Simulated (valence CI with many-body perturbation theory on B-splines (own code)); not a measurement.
## Bh⁷⁵⁺: magnetic and hyperfine properties of the levels

Calculated by configuration interaction combined with many-body perturbation theory (CI+MBPT): four valence electrons over a frozen Dirac-Fock core [Ar] 3d10, radial functions for each j: 11 s, 11 p, 10 d, 8 f, 5 g, 2 h, with the one-electron correlation potential Σ1 (screened to all orders), the two-electron term Σ2, the three-electron term Σ3, Breit, model QED; selected single and double excitations, second order for the rest, scaled by the run's own slope (own B-spline code, finite nucleus).

The last digits are not significant, and no measured levels were compared; by estimate large intervals hold to a few tenths of a per cent, small ones and those within an open d or f shell to about a per cent. Among the levels kept, up to 570 cm⁻¹ of a level comes from second order outside the variational space, and about a tenth of that is noise between levels of different J, which matters for small intervals.

A/g_I is the dipole constant over the nuclear g factor μ/I (μ in nuclear magnetons, uniformly magnetised nucleus), B/Q the quadrupole constant per barn. Both hold the static response of the core; the bare values leave it out. Large factors of s and p1/2 electrons are usually good to 5 to 10 %; those of open d and f shells near neutrality can be off by tens of per cent, and small factors of p3/2, d and f electrons come from cancelling terms and can be off by a factor of two or in sign, in half-filled shells by more. B is blank for J = 1/2, where it vanishes, and for nearly pure S terms. Energies count from the lowest level. Levels with J = 0 are left out.

Levels are named by their leading jj configuration (3d3/2^4 stands for four electrons in 3d with j = 3/2), which in mixed levels can hold well under half, so a name can repeat and another be missing. Letters in brackets count levels of one name in rising energy.

| Level | E (eV) | g | A/g_I (MHz) | A/g_I bare | B/Q (MHz/b) | B/Q bare |
| --- | --- | --- | --- | --- | --- | --- |
| (4s^2 4p1/2 4p3/2) J=1 | 721.4 | 1.489 | -1210000 | -1190000 | 296000 | 289000 |
| (4s^2 4p1/2 4p3/2) J=2 | 728.1 | 1.155 | 1710000 | 1670000 | 569000 | 557000 |
| (4s 4p1/2^2 4p3/2) J=2 | 916.9 | 1.500 | 3910000 | 3810000 | 574000 | 561000 |
| (4s 4p1/2^2 4p3/2) J=1 | 940.1 | 1.117 | -3310000 | -3240000 | 315000 | 308000 |
| (4s^2 4p1/2 4d3/2) J=2 | 996.4 | 0.751 | 1630000 | 1590000 | 124000 | 122000 |
| (4s^2 4p1/2 4d3/2) J=1 | 1029.7 | 0.841 | -1470000 | -1430000 | 63500 | 62800 |
| (4s^2 4p1/2 4d5/2) J=2 | 1149.5 | 1.280 | -924000 | -901000 | 81800 | 80200 |
| (4s^2 4p1/2 4d5/2) J=3 | 1151.8 | 1.100 | 1060000 | 1030000 | 89900 | 88200 |
| (4s 4p1/2^2 4d3/2) J=1 | 1194.1 | 0.470 | -3580000 | -3490000 | 55700 | 55200 |
| (4s 4p1/2^2 4d3/2) J=2 | 1201.2 | 1.104 | 3820000 | 3730000 | 109000 | 108000 |
| (4s 4p1/2^2 4d5/2) J=3 | 1342.7 | 1.328 | 2500000 | 2440000 | 89400 | 87500 |
| (4s 4p1/2^2 4d5/2) J=2 | 1356.4 | 1.039 | -2410000 | -2350000 | 72500 | 71200 |
| (4s^2 4p1/2 4f5/2) J=3 | 1439.6 | 0.812 | 1040000 | 1020000 | 33400 | 29800 |
| (4s^2 4p1/2 4f5/2) J=2 | 1447.4 | 1.018 | -603000 | -587000 | 4840 | 3210 |
| (4s^2 4p3/2^2) J=2 | 1459.0 | 1.176 | -131000 | -129000 | 36000 | 34600 |
| (4s^2 4p1/2 4f7/2) J=3 | 1490.0 | 1.193 | -706000 | -687000 | 23000 | 17800 |
| (4s^2 4p1/2 4f7/2) J=4 | 1490.7 | 1.073 | 776000 | 759000 | 20900 | 15100 |
| (4s 4p1/2 4p3/2^2) J=2 [a] | 1628.6 | 1.512 | 2010000 | 1960000 | 62800 | 61300 |
| (4s 4p1/2^2 4f5/2) J=3 | 1637.7 | 1.135 | 2850000 | 2780000 | 2880 | 904 |
| (4s 4p1/2^2 4f5/2) J=2 | 1638.0 | 0.693 | -2170000 | -2110000 | 14700 | 12200 |
| (4s 4p1/2 4p3/2^2) J=3 | 1648.5 | 1.231 | 3270000 | 3190000 | 22700 | 21500 |
| (4s 4p1/2 4p3/2^2) J=1 [a] | 1667.9 | 1.302 | 3420000 | 3340000 | -404000 | -395000 |
| (4s 4p1/2 4p3/2^2) J=2 [b] | 1669.5 | 1.074 | 18700 | 15500 | -32300 | -31700 |
| (4s 4p1/2 4p3/2^2) J=1 [b] | 1671.9 | 1.328 | 2140000 | 2080000 | 338000 | 331000 |
| (4s 4p1/2^2 4f7/2) J=4 | 1685.1 | 1.245 | 1890000 | 1840000 | 8770 | 3190 |
| (4s 4p1/2^2 4f7/2) J=3 | 1691.7 | 1.013 | -1820000 | -1770000 | 7840 | 2890 |
| (4s^2 4p3/2 4d3/2) J=2 | 1746.0 | 1.050 | 108000 | 105000 | -14500 | -14100 |
| (4s^2 4p3/2 4d3/2) J=3 | 1747.9 | 1.067 | 222000 | 217000 | 683000 | 670000 |
| (4s^2 4p3/2 4d3/2) J=1 | 1749.3 | 1.083 | 249000 | 243000 | -281000 | -275000 |
| (4p1/2^2 4p3/2^2) J=2 | 1862.8 | 1.302 | 379000 | 365000 | 25900 | 25400 |
| (4s^2 4p3/2 4d5/2) J=4 | 1864.2 | 1.238 | 125000 | 122000 | 704000 | 688000 |
| (4s^2 4p3/2 4d5/2) J=2 | 1874.1 | 1.213 | 76400 | 76000 | -389000 | -380000 |
| (4s^2 4p3/2 4d5/2) J=3 | 1892.3 | 1.213 | 136000 | 133000 | -53700 | -52100 |
| (4s^2 4p3/2 4d5/2) J=1 | 1898.5 | 1.072 | -57100 | -49600 | 91400 | 89500 |
| (4s 4p1/2 4p3/2 4d3/2) J=1 [a] | 1899.5 | 1.100 | 1290000 | 1260000 | -272000 | -266000 |

Cost: the calculation behind this took 2.6 min (wall time) on one thread of Arm Neoverse V1. The host was shared with other jobs.
